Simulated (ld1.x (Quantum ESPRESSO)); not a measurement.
# lutetium (Lu): TM semilocal pseudisation with PW91, scalar-relativistic reference atom.

ld1.x (Quantum ESPRESSO) 7.5 was run on this input:

```
&input
   title='Lu', zed=71., rel=1, dft='PW91', iswitch=3,
   config='[Xe] 4f14 5d1 6s2 6p0',
   nld=4, rlderiv=2.00, eminld=-6.0, emaxld=5.0, deld=0.02
 /
 &inputp
   pseudotype=1, tm=.true., lloc=0,
   nlcc=.true., rcore=0.55,
   file_pseudopw='Lu.pp', file_wfcaegen='ae.wfc', file_wfcncgen='nc.wfc'
 /
4
5P  2  1   6.00   0.00  1.75  1.75  0.0
5D  3  2   1.00   0.00  1.85  1.85  0.0
4F  4  3  14.00   0.00  0.65  0.65  0.0
5S  1  0   2.00   0.00  1.20  1.20  0.0
 &test
   configts(1)='4f14 5s2 5p6 5d1 6s2 6p0'
 /
```

Command:

```bash
ld1.x < Lu.in > Lu.out
```

Output (shortened: banner, matrices, multipoles, cross overlaps and the repeated all-electron block are left out):

```
Program LD1 v.7.5
     --------------------------- All-electron run ----------------------------

     Lu
     scalar relativistic calculation

     atomic number is 71.00
     dft =PW91   lsd =0 sic =0 latt =0  beta=0.20 tr2=1.0E-14
     Exchange-correlation= PW91
                           (   1   4   2   2   0   0   0)
     mesh =1271 r(mesh) = 100.71756 a.u. xmin = -7.00 dx = 0.01250
     1 Ry =  13.60569312 eV, c = 137.03599908

     n l     nl                  e(Ry)          e(Ha)          e(eV)
     1 0     1S 1( 2.00)     -4648.9444     -2324.4722    -63252.1114
     2 0     2S 1( 2.00)      -791.3627      -395.6813    -10767.0374
     2 1     2P 1( 6.00)      -696.1611      -348.0806     -9471.7545
     3 0     3S 1( 2.00)      -179.3379       -89.6690     -2440.0165
     3 1     3P 1( 6.00)      -150.7747       -75.3873     -2051.3940
     4 0     4S 1( 2.00)       -35.6981       -17.8491      -485.6977
     4 1     4P 1( 6.00)       -26.3269       -13.1635      -358.1962
     3 2     3D 1(10.00)      -116.4963       -58.2481     -1585.0123
     5 0     5S 1( 2.00)        -4.4917        -2.2459       -61.1130
     5 1     5P 1( 6.00)        -2.3305        -1.1653       -31.7084
     4 2     4D 1(10.00)       -14.1083        -7.0541      -191.9528
     4 3     4F 1(14.00)        -0.7113        -0.3556        -9.6771
     5 2     5D 1( 1.00)        -0.1322        -0.0661        -1.7989
     6 0     6S 1( 2.00)        -0.3456        -0.1728        -4.7022
     6 1     6P 1( 0.00)        -0.1015        -0.0507        -1.3804

     final scf error:  7.1E-15 reached in  41 iterations

     Etot =  -29129.762520 Ry,  -14564.881260 Ha, -396330.609587 eV

     Ekin =   31834.102793 Ry,   15917.051397 Ha,  433125.033448 eV
     Encl =  -71785.347838 Ry,  -35892.673919 Ha, -976689.413414 eV
     Eh   =   11424.851239 Ry,    5712.425620 Ha,  155443.019934 eV
     Exc  =    -603.368713 Ry,    -301.684357 Ha,   -8209.249556 eV

     normalization and overlap integrals

     s(1S/1S) =  1.000000  <r> =   0.0193  <r2> =    0.0005  r(max) =   0.0121
     s(2S/2S) =  1.000000  <r> =   0.0818  <r2> =    0.0079  r(max) =   0.0689
     s(2P/2P) =  1.000000  <r> =   0.0729  <r2> =    0.0065  r(max) =   0.0564
     s(3S/3S) =  1.000000  <r> =   0.2126  <r2> =    0.0517  r(max) =   0.1969
     s(3P/3P) =  1.000000  <r> =   0.2123  <r2> =    0.0522  r(max) =   0.1920
     s(4S/4S) =  1.000000  <r> =   0.4779  <r2> =    0.2579  r(max) =   0.4437
     s(4P/4P) =  1.000000  <r> =   0.5078  <r2> =    0.2935  r(max) =   0.4664
     s(3D/3D) =  1.000000  <r> =   0.1925  <r2> =    0.0434  r(max) =   0.1572
     s(5S/5S) =  1.000000  <r> =   1.1710  <r2> =    1.5449  r(max) =   1.0380
     s(5P/5P) =  1.000000  <r> =   1.3947  <r2> =    2.2187  r(max) =   1.1910
     s(4D/4D) =  1.000000  <r> =   0.5475  <r2> =    0.3481  r(max) =   0.4782
     s(4F/4F) =  1.000000  <r> =   0.7246  <r2> =    0.7010  r(max) =   0.4664
     s(5D/5D) =  1.000000  <r> =   2.9257  <r2> =   11.0430  r(max) =   1.8447
     s(6S/6S) =  1.000000  <r> =   3.6357  <r2> =   15.1055  r(max) =   3.0414
     s(6P/6P) =  1.000000  <r> =   5.4465  <r2> =   34.5504  r(max) =   4.2623

     ------------------------ End of All-electron run ------------------------

     --------------------- Generating NC pseudopotential ---------------------

      Generating local pot.: lloc=0, matching radius rcloc =   1.2000

      Computing core charge for nlcc:

       r > 0.56 : true rho core
       r < 0.56 : rho core = a sin(br)/r    a= 105.90  b=   4.37

      Integrated core pseudo-charge :  23.06

      Wfc   5P  rcut= 1.755  Using Troullier-Martins method

      Wfc   5D  rcut= 1.845  Using Troullier-Martins method

      Wfc   4F  rcut= 0.646  Using Troullier-Martins method

     ------------------- End of pseudopotential generation -------------------

     Computing logarithmic derivative in   2.00089
     Computing logarithmic derivative in   2.00089
     Computing the partial wave expansion
       no projector for channel:   0
     R is outside the sphere for l=    1 j= 0.00
     R is outside the sphere for l=    2 j= 0.00
     R is outside the sphere for l=    3 j= 0.00

     ---------------------- Testing the pseudopotential ----------------------

     Lu
     scalar relativistic calculation

     atomic number is 71.00   valence charge is 25.00
     dft =PW91   lsd =0 sic =0 latt =0  beta=0.20 tr2=1.0E-14
     mesh =1271 r(mesh) = 100.71756 xmin = -7.00 dx = 0.01250

     n l     nl             e AE (Ry)        e PS (Ry)    De AE-PS (Ry)
     4 3     4F   1(14.00)       -0.71125       -0.71024       -0.00102
     1 0     5S   1( 2.00)       -4.49172       -4.49179        0.00007
     2 1     5P   1( 6.00)       -2.33052       -2.33053        0.00001
     3 2     5D   1( 1.00)       -0.13222       -0.13221       -0.00000
     2 0     6S   1( 2.00)       -0.34560       -0.34921        0.00360
     3 1     6P   1( 0.00)       -0.10146       -0.10353        0.00207

     eps = 5.3E-15  iter = 17

     Etot =  -29129.762520 Ry,  -14564.881260 Ha, -396330.609587 eV
     Etotps =  -629.632985 Ry,    -314.816492 Ha,   -8566.593170 eV

     Ekin =     773.880242 Ry,     386.940121 Ha,   10529.177093 eV
     Encl =   -1016.355239 Ry,    -508.177620 Ha,  -13828.217492 eV
     Ehrt =     525.104439 Ry,     262.552219 Ha,    7144.409852 eV
     Ecxc =    -149.458667 Ry,     -74.729333 Ha,   -2033.488751 eV
     (Ecc =     -78.582900 Ry,     -39.291450 Ha,   -1069.174825 eV)
     Epseu=    -762.803760 Ry,    -381.401880 Ha,  -10378.473872 eV

     ---------------------- End of pseudopotential test ----------------------
```

A Bessel basis up to 400 Ry misses an occupied level by 0.34 Ry, so cutoffs and ghosts were not judged. ld1.x takes every shell without a wave as core, so the model core holds the 6s electrons as well and exchange and correlation see them twice. This cancels in the reference configuration, but the file is broken for other ones, and its errors say nothing about a proper core correction.

Generation and configuration tests took about 3.5 s on one core of a shared server CPU.
